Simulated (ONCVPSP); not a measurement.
# How hard is this thorium ONCV potential?

- Element: Th
- Generator: ONCVPSP 4.0.1
- Type: optimised norm-conserving Vanderbilt (ONCV)
- Functional: PBE
- Relativity: fully relativistic
- Frozen core: [Xe] 4f14
- Valence charge: 22
- Reference configuration: 5d10 6s2 6p6 6d2 7s2
- Partial waves: 6s+7s: rc 2.45 bohr, ncon 3, nbas 7, qcut 6 1/bohr, 2 projectors; 6p: rc 2.55 bohr, ncon 4, nbas 7, qcut 6.5 1/bohr, 2 projectors, debl 2.7 Ha; 5d+6d: rc 1.55 bohr, ncon 3, nbas 8, qcut 11.7 1/bohr, 2 projectors; f scattering state at 0.02 Ha: rc 2.70 bohr, ncon 4, nbas 7, qcut 4.5 1/bohr, 1 projector
- Local potential: polynomial inside 1.40 bohr (lpopt 1, dvloc0 3 Ha)
- Core correction: Teter function, fcfact 4.5, rcfact 1.1

Open shells are filled in proportion to 2j + 1.

In the f channel the program set the typed energies aside and used -0.125 Ha (j = l + 1/2; the other j can differ).

Task: For each optimised wave give the share of its norm inside rc, the residual kinetic energy above qcut (Ha) and the cutoffs (Ha) for errors of 10, 1, 0.1 and 0.01 mHa per electron.

Result:

```
               wave  norm inside rc  residual KE  10 mHa  1 mHa  0.1 mHa  0.01 mHa
                 6s           0.955      9.8e-08     8.6   11.2     13.3      15.2
                 7s           0.085      3.7e-08     7.0   10.2     12.6      14.5
           6p j=3/2           0.838      5.7e-08     8.2   11.6     14.2      16.4
p projector 2 j=3/2           0.129      1.6e-07     9.7   13.2     15.9      18.0
           6p j=1/2           0.919      5.8e-08     6.7   11.3     14.1      16.4
p projector 2 j=1/2           0.150      2.7e-07     8.9   13.3     16.1      18.3
           5d j=5/2           0.954      1.6e-09    32.4   40.0     46.5      52.0
           6d j=5/2           0.052      1.6e-10    25.4   33.9     41.4      48.1
           5d j=3/2           0.963      1.6e-09    33.9   41.5     48.1      53.7
           6d j=3/2           0.063      4.8e-10    27.2   36.2     43.8      50.5
f projector 1 j=7/2           0.902      2.0e-02    13.0   26.4     32.3      49.2
f projector 1 j=5/2           0.915      2.1e-02    13.6   26.5     33.2      49.7
```

The occupied waves need 41 Ha and 48 Ha for 1 and 0.1 mHa. Note: no bound ghost flagged; GHOST(+) flagged for s at 32.0 eV, p3/2 at 134.9 eV.

The ONCVPSP run behind this took 9.6 s (wall time) on one thread (processor not recorded).
